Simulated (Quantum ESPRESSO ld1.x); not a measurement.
The fluorine ion F2.5+, 6.5 electrons, occupied as [He] 2s2 2p(up 1.75, down 0.75) (fractional occupations, a model configuration). All-electron calculation, scalar-relativistic Kohn-Sham, LDA (Slater exchange, Perdew-Wang correlation), spin-polarised, spherical densities, point nucleus. Program: ld1.x of Quantum ESPRESSO 7.5.

Radial electron density D(r) = 4 pi r^2 rho(r):

| r (bohr) | D(r) (e/bohr) | spin D(r) |
|---|---|---|
| 0.01127 | 0.5935 | -0.0000885 |
| 0.01251 | 0.7144 | -0.000103 |
| 0.01377 | 0.8458 | -0.000118 |
| 0.01528 | 1.013 | -0.000135 |
| 0.01695 | 1.210 | -0.000150 |
| 0.01866 | 1.421 | -0.000163 |
| 0.02071 | 1.686 | -0.000170 |
| 0.02279 | 1.967 | -0.000168 |
| 0.02529 | 2.314 | -0.000149 |
| 0.02807 | 2.710 | -0.000102 |
| 0.03089 | 3.121 | -0.0000193 |
| 0.03428 | 3.615 | 0.000134 |
| 0.03773 | 4.116 | 0.000363 |
| 0.04187 | 4.705 | 0.000749 |
| 0.04646 | 5.335 | 0.00134 |
| 0.05114 | 5.944 | 0.00215 |
| 0.05674 | 6.621 | 0.00343 |
| 0.06246 | 7.245 | 0.00513 |
| 0.06931 | 7.897 | 0.00774 |
| 0.0769 | 8.496 | 0.0115 |
| 0.08465 | 8.975 | 0.0162 |
| 0.09393 | 9.382 | 0.0232 |
| 0.1034 | 9.627 | 0.0321 |
| 0.1147 | 9.722 | 0.0449 |
| 0.1273 | 9.619 | 0.0620 |
| 0.1401 | 9.341 | 0.0827 |
| 0.1555 | 8.848 | 0.112 |
| 0.1725 | 8.179 | 0.148 |
| 0.1899 | 7.443 | 0.191 |
| 0.2107 | 6.575 | 0.247 |
| 0.232 | 5.772 | 0.310 |
| 0.2574 | 4.973 | 0.390 |
| 0.2856 | 4.320 | 0.481 |
| 0.3144 | 3.897 | 0.575 |
| 0.3488 | 3.663 | 0.684 |
| 0.384 | 3.654 | 0.787 |
| 0.426 | 3.836 | 0.895 |
| 0.4727 | 4.155 | 0.992 |
| 0.5204 | 4.496 | 1.06 |
| 0.5774 | 4.827 | 1.11 |
| 0.6356 | 5.025 | 1.12 |
| 0.7052 | 5.059 | 1.09 |
| 0.7825 | 4.875 | 1.02 |
| 0.8614 | 4.512 | 0.928 |
| 0.9558 | 3.947 | 0.797 |
| 1.052 | 3.321 | 0.661 |
| 1.167 | 2.601 | 0.513 |
| 1.295 | 1.912 | 0.374 |
| 1.426 | 1.354 | 0.264 |
| 1.582 | 0.8671 | 0.169 |
| 1.742 | 0.5351 | 0.105 |
| 1.932 | 0.2917 | 0.0572 |
| 2.144 | 0.1445 | 0.0285 |
| 2.36 | 0.06896 | 0.0137 |
| 2.619 | 0.02776 | 0.00552 |
| 2.883 | 0.01075 | 0.00214 |
| 3.199 | 0.003381 | 0.000672 |

D(r) has 2 maxima, at r = 0.115, 0.683 bohr, and minima at 0.369 bohr, inside which lie 2.20 electrons.

Timing: the run behind this needed 0.77 s (wall time) on one thread (processor not recorded).
